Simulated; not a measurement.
Q: Coulomb parameter of the 5f shell of the mendelevium ion Md+ in the model configuration [Rn] 5f13 7s1, as a second difference U = [E(n + 0.5) + E(n - 0.5) - 2 E(n)] / (0.5)^2 with all orbitals relaxed. "Bare": the charge of the atom changes with n. "Screened": the 7s shell takes up the change at fixed total charge, which measures U(5f,5f) + U(7s,7s) - 2 U(5f,7s). Method: Dirac Kohn-Sham, BLYP, spin-unpolarised, spherical densities, finite nucleus; open shells are shared between the two j in proportion to 2j + 1; Fermi nuclear charge, rms radius 5.89 fm (estimated from 0.836 A^(1/3) + 0.57 fm); computed with a radial shooting solver on a logarithmic mesh with Libxc functionals. Estimate both.

A: U(bare) = 13.078 eV, U(screened by 7s) = 4.202 eV.

Run times: 5 timed runs behind this took 0.14 to 0.15 s of wall time each (median 0.14 s), on one thread (processor not recorded).
